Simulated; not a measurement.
**Molecular dynamics of ClH5OSSn**

Input:

```yaml
crystal:
  periodic: [false, false, false]
  atoms:
    - { symbol: Sn, position_ang: [0.066794, -0.176958, -0.07796] }
    - { symbol: O, position_ang: [0.017818, -0.23869, 2.061335] }
    - { symbol: H, position_ang: [-0.801531, -0.008477, 2.52904] }
    - { symbol: H, position_ang: [1.618594, 0.190012, -0.699328] }
    - { symbol: H, position_ang: [-0.98277, 1.196861, -0.094015] }
    - { symbol: Cl, position_ang: [-1.299329, -1.672194, -1.350277] }
    - { symbol: S, position_ang: [1.226788, -2.511649, 1.142027] }
    - { symbol: H, position_ang: [0.109539, -3.237405, 0.908045] }
    - { symbol: H, position_ang: [0.502298, -1.413101, 2.04613] }
basis:
  gaussian: { orbitals: def2-SVP }
hamiltonian:
  xc: b3lyp
md:
  timestep: 0.5
  n_steps: 200
  ensemble: nve
  temperature: 100.0
  initial_velocities: maxwell_boltzmann
  seed: 3017
```

Run as:

```bash
$ dft run input.yaml --threads 2 --pin off --max-ram 3072MiB --backend cpu --events-out ev --progress --plain --runs-dir out
```

It starts at the highest image of a converged band, a first-order saddle point between two minima.

Output, in part (one step line in 3, the closing report, with atoms numbered from 0):

```
md step     0: t =     0.00 fs  T =   100.0 K  F+E_penalty+E_count = -31312.38685968 eV  E_kin = 0.090482 eV  conserved = -31312.29637768 eV  (25 SCF iters)
md step     3: t =     1.50 fs  T =    95.3 K  F+E_penalty+E_count = -31312.38252037 eV  E_kin = 0.086201 eV  conserved = -31312.29631921 eV  (29 SCF iters)
md step     6: t =     3.00 fs  T =    88.1 K  F+E_penalty+E_count = -31312.37601198 eV  E_kin = 0.079751 eV  conserved = -31312.29626116 eV  (28 SCF iters)
md step     9: t =     4.50 fs  T =    87.0 K  F+E_penalty+E_count = -31312.37497743 eV  E_kin = 0.078709 eV  conserved = -31312.29626807 eV  (29 SCF iters)
md step    12: t =     6.00 fs  T =    92.1 K  F+E_penalty+E_count = -31312.37963524 eV  E_kin = 0.083354 eV  conserved = -31312.29628077 eV  (29 SCF iters)
md step    15: t =     7.50 fs  T =   101.2 K  F+E_penalty+E_count = -31312.38794096 eV  E_kin = 0.091589 eV  conserved = -31312.29635148 eV  (29 SCF iters)
md step    18: t =     9.00 fs  T =   105.6 K  F+E_penalty+E_count = -31312.39194710 eV  E_kin = 0.095541 eV  conserved = -31312.29640577 eV  (29 SCF iters)
md step    21: t =    10.50 fs  T =   100.8 K  F+E_penalty+E_count = -31312.38747524 eV  E_kin = 0.091163 eV  conserved = -31312.29631176 eV  (27 SCF iters)
md step    24: t =    12.00 fs  T =   100.6 K  F+E_penalty+E_count = -31312.38724764 eV  E_kin = 0.091023 eV  conserved = -31312.29622476 eV  (28 SCF iters)
md step    27: t =    13.50 fs  T =   117.1 K  F+E_penalty+E_count = -31312.40223534 eV  E_kin = 0.105955 eV  conserved = -31312.29627992 eV  (28 SCF iters)
md step    30: t =    15.00 fs  T =   142.7 K  F+E_penalty+E_count = -31312.42552088 eV  E_kin = 0.129143 eV  conserved = -31312.29637798 eV  (27 SCF iters)
md step    33: t =    16.50 fs  T =   162.6 K  F+E_penalty+E_count = -31312.44353054 eV  E_kin = 0.147096 eV  conserved = -31312.29643503 eV  (28 SCF iters)
md step    36: t =    18.00 fs  T =   169.1 K  F+E_penalty+E_count = -31312.44936312 eV  E_kin = 0.152993 eV  conserved = -31312.29637012 eV  (27 SCF iters)
md step    39: t =    19.50 fs  T =   172.6 K  F+E_penalty+E_count = -31312.45240882 eV  E_kin = 0.156164 eV  conserved = -31312.29624513 eV  (28 SCF iters)
md step    42: t =    21.00 fs  T =   190.2 K  F+E_penalty+E_count = -31312.46840510 eV  E_kin = 0.172131 eV  conserved = -31312.29627454 eV  (27 SCF iters)
md step    45: t =    22.50 fs  T =   218.1 K  F+E_penalty+E_count = -31312.49377710 eV  E_kin = 0.197353 eV  conserved = -31312.29642404 eV  (29 SCF iters)
md step    48: t =    24.00 fs  T =   237.0 K  F+E_penalty+E_count = -31312.51087670 eV  E_kin = 0.214440 eV  conserved = -31312.29643670 eV  (28 SCF iters)
md step    51: t =    25.50 fs  T =   246.3 K  F+E_penalty+E_count = -31312.51919178 eV  E_kin = 0.222893 eV  conserved = -31312.29629864 eV  (29 SCF iters)
md step    54: t =    27.00 fs  T =   264.1 K  F+E_penalty+E_count = -31312.53527650 eV  E_kin = 0.238955 eV  conserved = -31312.29632147 eV  (26 SCF iters)
md step    57: t =    28.50 fs  T =   287.7 K  F+E_penalty+E_count = -31312.55675477 eV  E_kin = 0.260273 eV  conserved = -31312.29648158 eV  (28 SCF iters)
md step    60: t =    30.00 fs  T =   296.8 K  F+E_penalty+E_count = -31312.56504847 eV  E_kin = 0.268590 eV  conserved = -31312.29645799 eV  (29 SCF iters)
md step    63: t =    31.50 fs  T =   293.9 K  F+E_penalty+E_count = -31312.56217516 eV  E_kin = 0.265883 eV  conserved = -31312.29629209 eV  (29 SCF iters)
md step    66: t =    33.00 fs  T =   300.6 K  F+E_penalty+E_count = -31312.56819864 eV  E_kin = 0.271952 eV  conserved = -31312.29624637 eV  (28 SCF iters)
md step    69: t =    34.50 fs  T =   321.9 K  F+E_penalty+E_count = -31312.58768505 eV  E_kin = 0.291234 eV  conserved = -31312.29645125 eV  (29 SCF iters)
md step    72: t =    36.00 fs  T =   330.6 K  F+E_penalty+E_count = -31312.59570357 eV  E_kin = 0.299121 eV  conserved = -31312.29658221 eV  (29 SCF iters)
md step    75: t =    37.50 fs  T =   311.7 K  F+E_penalty+E_count = -31312.57839344 eV  E_kin = 0.282038 eV  conserved = -31312.29635538 eV  (29 SCF iters)
md step    78: t =    39.00 fs  T =   295.7 K  F+E_penalty+E_count = -31312.56374730 eV  E_kin = 0.267556 eV  conserved = -31312.29619089 eV  (27 SCF iters)
md step    81: t =    40.50 fs  T =   303.7 K  F+E_penalty+E_count = -31312.57114636 eV  E_kin = 0.274753 eV  conserved = -31312.29639378 eV  (27 SCF iters)
md step    84: t =    42.00 fs  T =   310.9 K  F+E_penalty+E_count = -31312.57779026 eV  E_kin = 0.281292 eV  conserved = -31312.29649813 eV  (27 SCF iters)
md step    87: t =    43.50 fs  T =   301.9 K  F+E_penalty+E_count = -31312.56954134 eV  E_kin = 0.273161 eV  conserved = -31312.29638071 eV  (29 SCF iters)
md step    90: t =    45.00 fs  T =   291.9 K  F+E_penalty+E_count = -31312.56033555 eV  E_kin = 0.264094 eV  conserved = -31312.29624172 eV  (23 SCF iters)
md step    93: t =    46.50 fs  T =   299.6 K  F+E_penalty+E_count = -31312.56740776 eV  E_kin = 0.271115 eV  conserved = -31312.29629227 eV  (22 SCF iters)
md step    96: t =    48.00 fs  T =   317.7 K  F+E_penalty+E_count = -31312.58394449 eV  E_kin = 0.287466 eV  conserved = -31312.29647883 eV  (27 SCF iters)
md step    99: t =    49.50 fs  T =   323.3 K  F+E_penalty+E_count = -31312.58896761 eV  E_kin = 0.292564 eV  conserved = -31312.29640336 eV  (27 SCF iters)
md step   102: t =    51.00 fs  T =   327.2 K  F+E_penalty+E_count = -31312.59229840 eV  E_kin = 0.296083 eV  conserved = -31312.29621564 eV  (22 SCF iters)
md step   105: t =    52.50 fs  T =   351.0 K  F+E_penalty+E_count = -31312.61398591 eV  E_kin = 0.317577 eV  conserved = -31312.29640879 eV  (28 SCF iters)
md step   108: t =    54.00 fs  T =   371.1 K  F+E_penalty+E_count = -31312.63234858 eV  E_kin = 0.335792 eV  conserved = -31312.29655643 eV  (28 SCF iters)
md step   111: t =    55.50 fs  T =   367.2 K  F+E_penalty+E_count = -31312.62867491 eV  E_kin = 0.332270 eV  conserved = -31312.29640448 eV  (28 SCF iters)
md step   114: t =    57.00 fs  T =   358.0 K  F+E_penalty+E_count = -31312.62020499 eV  E_kin = 0.323953 eV  conserved = -31312.29625192 eV  (25 SCF iters)
md step   117: t =    58.50 fs  T =   365.0 K  F+E_penalty+E_count = -31312.62657442 eV  E_kin = 0.330296 eV  conserved = -31312.29627817 eV  (28 SCF iters)
md step   120: t =    60.00 fs  T =   383.4 K  F+E_penalty+E_count = -31312.64341564 eV  E_kin = 0.346929 eV  conserved = -31312.29648631 eV  (28 SCF iters)
md step   123: t =    61.50 fs  T =   385.1 K  F+E_penalty+E_count = -31312.64494561 eV  E_kin = 0.348411 eV  conserved = -31312.29653423 eV  (28 SCF iters)
md step   126: t =    63.00 fs  T =   366.8 K  F+E_penalty+E_count = -31312.62816834 eV  E_kin = 0.331921 eV  conserved = -31312.29624725 eV  (29 SCF iters)
md step   129: t =    64.50 fs  T =   365.0 K  F+E_penalty+E_count = -31312.62647801 eV  E_kin = 0.330238 eV  conserved = -31312.29624015 eV  (23 SCF iters)
md step   132: t =    66.00 fs  T =   381.2 K  F+E_penalty+E_count = -31312.64143763 eV  E_kin = 0.344959 eV  conserved = -31312.29647905 eV  (29 SCF iters)
md step   135: t =    67.50 fs  T =   385.4 K  F+E_penalty+E_count = -31312.64512465 eV  E_kin = 0.348691 eV  conserved = -31312.29643397 eV  (29 SCF iters)
md step   138: t =    69.00 fs  T =   379.7 K  F+E_penalty+E_count = -31312.63987534 eV  E_kin = 0.343583 eV  conserved = -31312.29629202 eV  (28 SCF iters)
md step   141: t =    70.50 fs  T =   383.1 K  F+E_penalty+E_count = -31312.64293534 eV  E_kin = 0.346646 eV  conserved = -31312.29628937 eV  (25 SCF iters)
md step   144: t =    72.00 fs  T =   396.7 K  F+E_penalty+E_count = -31312.65536527 eV  E_kin = 0.358956 eV  conserved = -31312.29640927 eV  (25 SCF iters)
md step   147: t =    73.50 fs  T =   404.5 K  F+E_penalty+E_count = -31312.66251556 eV  E_kin = 0.366029 eV  conserved = -31312.29648664 eV  (24 SCF iters)
md step   150: t =    75.00 fs  T =   399.1 K  F+E_penalty+E_count = -31312.65736466 eV  E_kin = 0.361071 eV  conserved = -31312.29629366 eV  (25 SCF iters)
md step   153: t =    76.50 fs  T =   405.3 K  F+E_penalty+E_count = -31312.66296768 eV  E_kin = 0.366766 eV  conserved = -31312.29620200 eV  (25 SCF iters)
md step   156: t =    78.00 fs  T =   433.1 K  F+E_penalty+E_count = -31312.68834743 eV  E_kin = 0.391875 eV  conserved = -31312.29647212 eV  (24 SCF iters)
md step   159: t =    79.50 fs  T =   448.8 K  F+E_penalty+E_count = -31312.70264832 eV  E_kin = 0.406123 eV  conserved = -31312.29652520 eV  (24 SCF iters)
md step   162: t =    81.00 fs  T =   444.5 K  F+E_penalty+E_count = -31312.69846777 eV  E_kin = 0.402167 eV  conserved = -31312.29630111 eV  (25 SCF iters)
md step   165: t =    82.50 fs  T =   448.9 K  F+E_penalty+E_count = -31312.70237703 eV  E_kin = 0.406152 eV  conserved = -31312.29622520 eV  (25 SCF iters)
md step   168: t =    84.00 fs  T =   472.9 K  F+E_penalty+E_count = -31312.72424332 eV  E_kin = 0.427864 eV  conserved = -31312.29637931 eV  (24 SCF iters)
md step   171: t =    85.50 fs  T =   495.0 K  F+E_penalty+E_count = -31312.74443200 eV  E_kin = 0.447904 eV  conserved = -31312.29652799 eV  (25 SCF iters)
md step   174: t =    87.00 fs  T =   495.7 K  F+E_penalty+E_count = -31312.74494624 eV  E_kin = 0.448517 eV  conserved = -31312.29642920 eV  (24 SCF iters)
md step   177: t =    88.50 fs  T =   489.6 K  F+E_penalty+E_count = -31312.73924529 eV  E_kin = 0.443002 eV  conserved = -31312.29624314 eV  (24 SCF iters)
md step   180: t =    90.00 fs  T =   500.3 K  F+E_penalty+E_count = -31312.74901659 eV  E_kin = 0.452638 eV  conserved = -31312.29637884 eV  (25 SCF iters)
md step   183: t =    91.50 fs  T =   511.6 K  F+E_penalty+E_count = -31312.75938337 eV  E_kin = 0.462863 eV  conserved = -31312.29652061 eV  (25 SCF iters)
md step   186: t =    93.00 fs  T =   504.1 K  F+E_penalty+E_count = -31312.75252226 eV  E_kin = 0.456138 eV  conserved = -31312.29638418 eV  (25 SCF iters)
md step   189: t =    94.50 fs  T =   494.1 K  F+E_penalty+E_count = -31312.74327556 eV  E_kin = 0.447030 eV  conserved = -31312.29624533 eV  (23 SCF iters)
md step   192: t =    96.00 fs  T =   499.5 K  F+E_penalty+E_count = -31312.74826570 eV  E_kin = 0.451922 eV  conserved = -31312.29634375 eV  (23 SCF iters)
md step   195: t =    97.50 fs  T =   508.4 K  F+E_penalty+E_count = -31312.75646062 eV  E_kin = 0.459981 eV  conserved = -31312.29647997 eV  (25 SCF iters)
md step   198: t =    99.00 fs  T =   503.8 K  F+E_penalty+E_count = -31312.75228573 eV  E_kin = 0.455885 eV  conserved = -31312.29640105 eV  (25 SCF iters)
md step   200: t =   100.00 fs  T =   498.1 K  F+E_penalty+E_count = -31312.74696744 eV  E_kin = 0.450704 eV  conserved = -31312.29626360 eV  (27 SCF iters)
Total energy: -31312.74724206 eV, -1150.7222366033 hartree
Atom 0 at     0.018900    -0.024117    -0.108107 Å, force    -0.064833     0.300110    -1.522616 eV/Å
Atom 1 at    -0.317715     0.046855     1.798370 Å, force    -0.620359    -0.175777     1.238096 eV/Å
Atom 2 at    -1.273292     0.136787     1.955137 Å, force     0.241130     0.015666     0.178989 eV/Å
Atom 3 at     1.668306    -0.204068    -0.325074 Å, force     0.419735    -0.137319    -0.045801 eV/Å
Atom 4 at    -0.650577     1.399900    -0.797656 Å, force    -0.011427     0.105544    -0.002813 eV/Å
Atom 5 at    -1.286548    -1.678410    -1.216817 Å, force     0.030051    -0.124112     0.117376 eV/Å
Atom 6 at     1.533264    -3.143170     1.257849 Å, force     0.633777    -0.311580    -0.667652 eV/Å
Atom 7 at     0.652190    -4.109932     0.920033 Å, force    -0.082662     0.047723     0.017311 eV/Å
Atom 8 at     0.818289    -2.722241     2.284216 Å, force    -0.545412     0.279748     0.687110 eV/Å
Dipole moment:    -0.085351     0.125681     0.169162 e Å
```

The run went to its last step. The conserved energy stayed within 0.023 meV per atom of its start (net change 0.013 meV per atom), so the integration is sound. The kinetic energy rose, since the run started high on the potential surface and went downhill. It ends in pieces (ClH3OSn + H2S), so much of that is their flight and rotation, not heat. A run of 0.1 ps of so small a system gives no equilibrium averages. The orbitals stay closed-shell, which can raise the energy where a bond breaks towards radicals; this wasn't checked here.

Between its relaxed ends the band would form Sn1–S7, O2–H9 and break Sn1–O2, S7–H9. These pairs go: Sn1–S7 2.88 → 3.73 Å, O2–H9 1.27 → 3.03 Å, Sn1–O2 2.14 → 1.94 Å, S7–H9 1.60 → 1.32 Å. In the last frame they stand as before the step (other bonds may differ from the relaxed reactants and products). It ends as ClH3OSn + H2S. Pairs count as bonded within 1.25 times the sum of covalent radii (0.12 Å more for H–H).

Last frame:

```xyz
9
Properties=species:S:1:pos:R:3
Sn 0.019 -0.024 -0.108
O -0.318 0.047 1.798
H -1.273 0.137 1.955
H 1.668 -0.204 -0.325
H -0.651 1.400 -0.798
Cl -1.286 -1.678 -1.217
S 1.533 -3.143 1.258
H 0.652 -4.110 0.920
H 0.818 -2.722 2.284
```

Run time: 9.9 min on 2 threads of Arm Neoverse V1, on a shared host, peak memory 0.24 GiB.
